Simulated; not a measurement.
Values are calculated unless marked as measured or tabulated.
All-electron atom: Fm37+ in [Kr] 4d10 4f14 5s2 5p1 (the NIST ground configuration).

Level of theory: scalar-relativistic Kohn-Sham, r2SCAN, spin-unpolarised, spherical densities, finite nucleus; meta-GGA in the generalised Kohn-Sham scheme; Fermi nuclear charge, rms radius 5.89 fm (estimated from 0.836 A^(1/3) + 0.57 fm) (a radial shooting solver on a logarithmic mesh with Libxc functionals).

Energy parts (eV):
part                       energy
total                  -925901.75
kinetic                1135115.50
electron-nucleus      -2304594.88
Hartree                 257199.40
exchange-correlation    -13621.77

Orbitals (lengths in bohr, moments of r in powers of bohr):
| orbital | occ. | eigenvalue (eV) | <r> |
|---|---|---|---|
| 1s | 2 | -143966.3 | 0.01200 |
| 2s | 2 | -28857.84 | 0.05029 |
| 2p | 6 | -23437.84 | 0.04809 |
| 3s | 2 | -8382.557 | 0.1298 |
| 3p | 6 | -6899.935 | 0.1360 |
| 3d | 10 | -5777.391 | 0.1243 |
| 4s | 2 | -3088.082 | 0.2768 |
| 4p | 6 | -2597.946 | 0.3002 |
| 4d | 10 | -2163.463 | 0.3078 |
| 4f | 14 | -1730.526 | 0.2933 |
| 5s | 2 | -1502.738 | 0.5231 |
| 5p | 1 | -1318.078 | 0.5692 |

The highest occupied level is 5p at -1318.1 eV. The electron density at the nucleus is 1.368e+07 e/bohr^3 (large components only). The density falls to 0.001 e/bohr^3 at r = 1.20 bohr. Summed over all electrons, <r^2> = 4.599 bohr^2, which gives a Langevin (diamagnetic) susceptibility term of -3.64 x 10^-6 cm^3/mol. For comparison, the ionisation energy in NIST's Atomic Spectra Database is 1420 eV (theoretical). In exact Kohn-Sham theory the highest level is minus the ionisation energy, but local and semilocal functionals leave it too shallow, through self-interaction and a potential that decays too fast; potentials with the right tail come closer.

Beside tabulated values, note that spin-unpolarised runs miss the spin-polarisation part of the exchange energy of open shells, and scalar-relativistic runs lack spin-orbit coupling.

Run time: the calculation behind this needed 0.13 s on one thread (processor not recorded).
